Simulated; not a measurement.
System: C₂BCl₂, net charge 0, doublet state. SMILES: ClB(C#[C])Cl
Coordinates optimised at B3LYP-D3(BJ)/def2-TZVP:
```
B
C 1 1.5033
C 2 1.2492 1 163.01
Cl 1 1.7423 2 121.42 3 0.00
Cl 1 1.7498 2 117.34 3 -180.00
```
Charge 0, spin multiplicity 2.

Wanted: atomisation energy, in kcal/mol. Terms: no spin-orbit coupling; non-relativistic; UHF or UKS for open shells; atomisation electronic, to ground-state atoms; six Cartesian d functions in 6-31G* and its kin unless marked 5d; dispersion terms only where a functional's name holds one. Ab initio and DFT rows: single points at B3LYP-D3(BJ) geometries.

```
species       coefficient  E at B3LYP/6-31G*, Eh  E at wB97M-V/def2-TZVPD, Eh
------------  -----------  ------------------------------  ------------------------------------
[C]#CB(Cl)Cl           -1                     -1021.36184                           -1021.35291
B atom                 +1                       -24.65435                             -24.64968
C atom                 +2                       -37.84628                             -37.84643
Cl atom                +2                      -460.13624                            -460.12609
```

 1 Eh = 627.5095 kcal/mol.

Compute it at each level from the table.


- B3LYP/6-31G*: the sum of coefficient times E is 0.74245 Eh, or 465.89 kcal/mol. Result: 465.9 kcal/mol.
- wB97M-V/def2-TZVPD: the sum of coefficient times E is 0.75819 Eh, or 475.77 kcal/mol. Result: 475.8 kcal/mol.
